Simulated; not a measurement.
The structure below was handed to an optimiser as a first guess. C5H10Si (intended: SMILES C#C[Si](C)(C)C), every atom displaced at random, sigma 0.10 A.

```xyz
16

C     -1.3777    -1.0131    -0.8544
Si    -0.0527     0.0018    -0.0770
C      0.0139     1.5029    -0.6386
C     -0.5365    -0.0076     1.6977
C      1.6934    -0.6698    -0.1528
C      2.7669    -1.1072    -0.2897
H     -2.1367    -0.5718    -0.9318
H     -1.2470    -2.1545    -0.5041
H     -1.0267    -1.0776    -2.0767
H     -0.8495     2.1867    -0.6614
H      0.4165     1.8196    -1.6753
H      0.7032     2.4138    -0.0937
H      0.2198     0.7080     2.2384
H     -1.7359     0.5609     1.8409
H     -0.5922    -0.9491     2.2169
H      3.7410    -1.6429    -0.0383
```
Charge 0, spin multiplicity 1.

Method: PBE0/def2-TZVP, restricted as run.

After 8 energy evaluations the energy has fallen by 110.5 kcal/mol and the intended bonds are there. Against the start: Newly counted as bonds: C4–H14 (1.34 → 1.09 Å). The end point (C3v): minimum.

Final geometry:
Bond lengths (Å): C1–Si2 1.870, C1–H7 1.094, C1–H8 1.093, C1–H9 1.093, Si2–C3 1.870, Si2–C4 1.870, Si2–C5 1.842, C3–H10 1.094, C3–H11 1.093, C3–H12 1.093, C4–H13 1.093, C4–H14 1.094, C4–H15 1.093, C5–C6 1.207, C6–H16 1.066; angles (°): Si2–C1–H7 110.7, Si2–C1–H8 111.0, Si2–C1–H9 111.0, H7–C1–H8 108.1, H7–C1–H9 108.1, H8–C1–H9 107.9, C1–Si2–C3 110.8, C1–Si2–C4 110.8, C1–Si2–C5 108.1, C3–Si2–C4 110.8, C3–Si2–C5 108.1, C4–Si2–C5 108.1, Si2–C3–H10 110.7, Si2–C3–H11 111.0, Si2–C3–H12 111.0, H10–C3–H11 108.1, H10–C3–H12 108.1, H11–C3–H12 107.9, Si2–C4–H13 111.0, Si2–C4–H14 110.7, Si2–C4–H15 111.0, H13–C4–H14 108.1, H13–C4–H15 107.9, H14–C4–H15 108.1, Si2–C5–C6 180.0, C5–C6–H16 180.0.

Bonds are judged by distance (1.2 times the sum of covalent radii, 1.32 for bridging hydrogen, 1.5 where pieces are held stiffly; atoms across a flat four-ring of two O, N, S or halogen bridges, and doubly bridged s-block atoms, are not joined).
